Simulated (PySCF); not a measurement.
Compound: C₅H₇Cl₅.
Cartesian coordinates in Å at the PBE0-D3(BJ)/def2-SVP level; atoms count from 1:
```xyz
17
C5H7Cl5 angstrom
C     -1.1708    0.7948    2.2054
C     -0.9659    1.1506    0.7385
C      0.1504    0.3273    0.0925
C      1.4869    0.4365    0.7940
Cl     2.0314    2.1332    0.9087
Cl     2.6941   -0.5492   -0.0636
C     -2.2659    1.0392   -0.0731
Cl    -3.5148    2.1110    0.6137
Cl    -1.9999    1.5445   -1.7633
Cl    -2.8845   -0.6336   -0.0679
H     -0.2740    1.0640    2.7810
H     -2.0146    1.3498    2.6348
H     -1.3632   -0.2809    2.3311
H     -0.6914    2.2162    0.6636
H      0.2908    0.6314   -0.9539
H     -0.1276   -0.7388    0.0882
H      1.4616    0.0578    1.8220
```

Theory: PBE0-D3(BJ)/def2-SVP geometry optimisation, gas phase in PySCF.

Masses are those of the commonest isotopes; rigid-rotor values at the optimised geometry. The values belong to one conformer with, in the numbering `[CH3:1][C@@H:2]([CH2:3][CH:4]([Cl:5])[Cl:6])[C:7]([Cl:8])([Cl:9])[Cl:10]`, C1–C2–C3–C4 -56°, C2–C3–C4–Cl5 -57°.

Q: What are A, B and C (MHz)?

A: Ia = 507.68, Ib = 1506.38, Ic = 1595.15 u·Å²; 505379 MHz·u·Å²/I gives A = 995.5, B = 335.5, C = 316.8 MHz.

Q: What kind of rotor is it?

A: A near-prolate asymmetric top; Ray's κ = -0.945.

Q: Is it planar, by Δ = Ic − Ia − Ib?

A: Not planar: Δ = Ic − Ia − Ib = -418.91 u·Å². For a rigid frame Δ = −2 Σ m c², so Σ m c² = 209.45 u·Å² lies off the ab plane: 19.10 from hydrogen and 190.36 from heavier atoms. The atom farthest from that plane is 2.52 Å away.

Q: Where do the levels up to J = 2 lie, in MHz?

A: Above 0(0,0):
J = 1: 1(0,1) 652, 1(1,1) 1312, 1(1,0) 1331
J = 2: 2(0,2) 1957, 2(1,2) 2598, 2(1,1) 2654, 2(2,1) 4634, 2(2,0) 4635
Those of J = 1 are B + C, A + C and A + B.

Q: Predict some low-J microwave lines.

A: The dipole components are |μa| = 0.12 D, |μb| = 0.30 D, |μc| = 1.53 D. The squared components, which scale the intensities, stand as 0.01 : 0.04 : 1.00 (a : b : c). Some lines, for components of 0.1 D or more:

| type | branch | J(Ka,Kc) | MHz | lower level (cm⁻¹) |
| --- | --- | --- | --- | --- |
| c | Q | 3(1,3) ← 3(0,3) | 615 | 0.130 |
| c | Q | 2(1,2) ← 2(0,2) | 642 | 0.065 |
| b | R | 2(0,2) ← 1(1,1) | 644 | 0.044 |
| a | R | 1(0,1) ← 0(0,0) | 652 | 0.000 |
| b | Q | 1(1,0) ← 1(0,1) | 679 | 0.022 |
| a | R | 2(1,2) ← 1(1,1) | 1286 | 0.044 |
| a | R | 2(0,2) ← 1(0,1) | 1304 | 0.022 |
| b | R | 3(0,3) ← 2(1,2) | 1314 | 0.087 |
| a | R | 2(1,1) ← 1(1,0) | 1323 | 0.044 |
| c | R | 1(1,0) ← 0(0,0) | 1331 | 0.000 |
| c | Q | 3(2,2) ← 3(1,2) | 1952 | 0.155 |
| a | R | 3(1,2) ← 2(1,1) | 1985 | 0.089 |
| c | R | 2(1,1) ← 1(0,1) | 2002 | 0.022 |
| c | R | 3(1,2) ← 2(0,2) | 2682 | 0.065 |
| b | R | 2(2,1) ← 1(1,0) | 3303 | 0.044 |
| c | R | 2(2,1) ← 1(1,1) | 3322 | 0.044 |
| b | R | 2(2,0) ← 1(1,1) | 3322 | 0.044 |
| c | Q | 3(3,1) ← 3(2,1) | 3345 | 0.220 |
| b | Q | 3(3,1) ← 3(2,2) | 3347 | 0.220 |
| c | R | 3(3,0) ← 2(2,0) | 5303 | 0.155 |
| c | R | 3(3,1) ← 2(2,1) | 5304 | 0.155 |

PBE0-D3(BJ)/def2-SVP frequencies: not computed here. No vibrational averaging or centrifugal distortion is included, and the geometry carries the error of its method. A rigid rotor knows nothing of internal rotation, which can split or shift real lines. Quadrupole hyperfine structure (35Cl) is left out.

Time: 1.8 min of wall time; peak memory 0.92 GiB. Hardware: Arm Neoverse V2, one thread, shared host. These figures are those of the optimisation.
